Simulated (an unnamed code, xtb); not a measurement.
System: fluoride with 2 HF, H2F3 (charge -1, singlet). It need not be the lowest isomer of its formula. SMILES: F.F.[F-]
Structure (B3LYP-D3(BJ)/def2-TZVP (unnamed code) minimum search):
```xyz
5

F      0.0970    -0.2137    -0.6592
F      1.9022    -0.5128     0.8275
H      1.1183    -0.3785     0.1986
F     -2.0018     0.7322    -0.1507
H     -1.0951     0.3274    -0.3560
```
Charge -1, spin multiplicity 1.

Harmonic wavenumbers from GFN2-xTB (xtb, at its own minimum), cm⁻¹: 34, 344, 431, 976, 977, 1047, 1056, 2103, 2551.

Give the harmonic wavenumbers at B3LYP-D3(BJ)/def2-TZVP (unnamed code, finite differences of forces, unscaled).

55, 382, 469, 1108, 1126, 1139, 1221, 2309, 2660 cm⁻¹. Zero-point energy 15.0 kcal/mol.

From these and the geometry, give the ideal-gas thermochemistry at 298.15 K and 1 atm (rigid rotor, harmonic oscillator).

Point group C2v, rotational symmetry number 2. Rotational constants 35.54, 2.947, 2.722 GHz. S(trans) 38.15, S(rot) 23.16, S(vib) 6.60, S(elec, spin only) 0.00, S 67.9 cal/(mol K). H(298) - H(0) 3.30 kcal/mol; G - E(el) -2.0 kcal/mol.
